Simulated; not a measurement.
Geometry (Å), basis def2-QZVPP:
```xyz
3

F     -1.11635    -0.58425     0.02514
S      0.00367     0.66426    -0.02690
F      1.10983    -0.59665     0.02268
```

Output of a run of the program:

```
WARN dft: RAYON_NUM_THREADS=1 ignored (pool sized by the plan → 1); use --threads N
Functional definition: PBE0
integrals: 0.07 GiB planned
746 factors; their error is unknown
mean field: 0.85 GiB planned
mean field evaluation 1: about -16257.8156 eV, gradient 2.9e1 eV
mean field evaluation 2: about -16249.6889 eV, gradient 5.9e1 eV
mean field evaluation 4: about -16260.2780 eV, gradient 8.9e-1 eV
mean field evaluation 8: about -16260.2796 eV, gradient 2.4e-2 eV
mean field evaluation 16: about -16260.2948 eV, gradient 1.2e-4 eV
mean field -16260.29482010 eV, -597.5548130148 hartree, gradient 2.0e-5 eV, S^2 2.007439; 0 other end points of the search recorded, 0 dependent functions left out
reference -16260.29484191 eV, -597.5548138166 hartree; 18, 16 occupied and 166, 168 virtual orbitals, 746 factors
Total energy: -16260.29484191 eV, -597.5548138166 hartree
```

Write an input that produces this run.

This is not unique; one that fits is 
```yaml
crystal:
  periodic: [false, false, false]
  atoms:
    - {symbol: F, position_ang: [-1.11635281, -0.58424810, 0.02514002]}
    - {symbol: S, position_ang: [0.00367170, 0.66425688, -0.02689781]}
    - {symbol: F, position_ang: [1.10982535, -0.59665303, 0.02267831]}
basis:
  gaussian:
    orbitals: def2-QZVPP.json
hamiltonian:
  xc: {name: PBE0}
magnetization: {spin_polarized: true, initial_magnetization: 2}
``` A basis named .json is the Basis Set Exchange file of that set.

Keys are those of the program.
